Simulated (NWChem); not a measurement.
|  | SMILES | formula | geometry optimised at |
|---|---|---|---|
| A | B | BH3 | PBE-D3(BJ)/def2-SVP |
| B | C(C[SiH2]F)#N | C2H4FNSi | PBE0/def2-SVP |
| C | C#C/C(F)=C\Cl | C4H2ClF | PBE0/def2-SVP |
| D | CC#C[SiH2]F | C3H5FSi | B3LYP/6-31G* (spherical d) |

**Question.** Rank by dipole moment, lowest first, as NWChem gives it at PBE0/cc-pVTZ. Flexible species stand in one conformer each, which need not be the lowest.

**Answer.** A (0.00 D), C (0.58 D), D (2.78 D), B (4.34 D)
